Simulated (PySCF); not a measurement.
**Polarisability and C₆ of Rn²⁺ (radon, charge +2)**

[Xe] 4f14 5d10 6s2 6p4, high-spin 3P determinant. Computed with PySCF 2.14 in aug-cc-pVQZ-PP with one added diffuse shell each of s, p, d, f, g type with ECP60MDF (8s8p6d4f3g, 117 functions), with scalar relativity through the core potential. Coupled (time-dependent) response in atomic units; α is the mean over directions.

```tsv
method	mean α (bohr³)	α xx, yy, zz	C₆ (like pair)	S(−4)
revPBE	15.54	15.15, 16.31, 15.15	131.1	37.46
```

S(−4) is the Cauchy moment in α(ω) = α(0) + S(−4) ω² + …

Spin-orbit coupling is absent.

α(iu) at revPBE:

```
u (hartree)  α(iu) (bohr³)
          0          15.54
     0.0500          15.44
      0.100          15.17
      0.200          14.19
      0.300          12.85
      0.500          10.02
      0.750          7.238
       1.00          5.396
       1.50          3.364
       2.00          2.346
       3.00          1.366
       5.00         0.6373
```

For an ion, C₆ is the dispersion term alone; charge-induced terms of lower order in 1/R come first.

The components differ because the open shell of this determinant is not spherical; for a pure term their mean is the scalar polarisability.

Energies and moments cover only the electrons outside the core potential. Spin-orbit coupling is strong in this species (close to jj coupling), so the high-spin LS determinant is a model state, not a physical level.
